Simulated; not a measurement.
Reaction (ligand exchange at the Si–C bond): `C[SiH2][CH2][AlH][F]` + H₂S → `[F][AlH][CH2][SiH2]S` + CH₄

Computed with an electronic-structure code on PBE0-D4/def2-TZVP structures; ΔE is electronic, products minus reactants. CCSD(T)/CBS adds triple-zeta CCSD(T) − MP2 to the extrapolated MP2 energy (def2 sets, frozen cores). This one scheme is used for every species. Functionals use def2-TZVPP. One conformer a species, not always the lowest. Close contacts that the SMILES don't draw, and that count in the energies: S···Al 2.56 Å in `[F][AlH][CH2][SiH2]S`.

`C[SiH2][CH2][AlH][F]`:

```xyz
13

C     0.607    1.727    0.429
Si    0.436    0.487   -0.964
C    -0.880   -0.785   -0.571
Al   -0.507   -1.879    0.977
F     0.141   -3.381    0.740
H     0.897    1.244    1.367
H     1.367    2.475    0.191
H    -0.337    2.250    0.602
H     1.741   -0.208   -1.166
H     0.117    1.209   -2.228
H    -1.824   -0.248   -0.412
H    -1.006   -1.436   -1.443
H    -0.750   -1.455    2.478
```

H₂S:

```xyz
3

S    -0.575   -0.057    0.223
H     0.598    0.308    0.761
H    -0.023   -0.251   -0.984
```

`[F][AlH][CH2][SiH2]S`:

Z-matrix (Å, degrees):
```
Al
C 1 1.992
Si 1 2.872 2 39.3
F 1 1.667 2 113.6 3 -104.4
S 1 2.560 2 86.9 3 -6.8
H 1 1.581 2 122.2 3 101.2
H 2 1.093 1 110.0 3 116.7
H 2 1.092 1 114.9 3 -119.3
H 3 1.483 1 115.3 2 100.5
H 3 1.484 1 133.6 2 -88.7
H 5 1.346 1 88.1 2 -89.9
```

CH₄:

Z-matrix (Å, degrees):
```
C
H 1 1.090
H 1 1.090 2 109.5
H 1 1.090 2 109.5 3 -120.0
H 1 1.090 2 109.5 3 120.0
```

Q: Is it downhill or uphill in electronic energy at CCSD(T)/CBS, and by how much? (Best estimate.)

A: Computed: Downhill: ΔE = -101.2 kJ/mol.

Q: What do these levels give: PBE-D4, r2SCAN-D4, ωB97M-V, B2PLYP, PBE0, SCS-MP2/def2-TZVPP? (An estimate is asked.)

A: Computed: PBE-D4 -109.8, r2SCAN-D4 -110.5, ωB97M-V -102.4, B2PLYP -97.1, PBE0 -106.1, SCS-MP2/def2-TZVPP -98.3 kJ/mol.

Largest T1 diagnostic among the species: 0.012.

In def2-TZVPP, CCSD(T) changes the Hartree–Fock value by −13.3 kJ/mol (the triples alone add −4.0 kJ/mol) and MP2 changes it by −19.2 kJ/mol. The D4 term adds −7.2 kJ/mol with B3LYP and −3.4 kJ/mol with PBE0; it sums over pairs of atoms, weighted by their polarisabilities, and B3LYP, whose exchange is more repulsive, gets the larger term.

B3LYP here is the variant with VWN-RPA as its local correlation; programs differ in this.

Wall-clock times of runs on species here (3 to 13 atoms): B97M-V/def2-TZVPP single point (3 runs), 0.55 to 13 s each; PBE-D4/def2-TZVPP single point (4 runs), 0.2 to 3.6 s each; r2SCAN-D4/def2-TZVPP single point (4 runs), 0.45 to 7 s each; PBE0-D4/def2-TZVP vibrational analysis (3 runs), 1.7 s to 3.7 min each; PBE0-D4/def2-TZVP relaxation (4 runs), 0.6 s to 2.8 min each; CCSD(T)/def2-TZVPP single point (4 runs), 0.3 s to 4.5 min each. They ran on 2 to 4 threads of Arm Neoverse V1 or Intel Xeon Platinum 8488C (where recorded). Some hosts were shared, and the program was a development build.
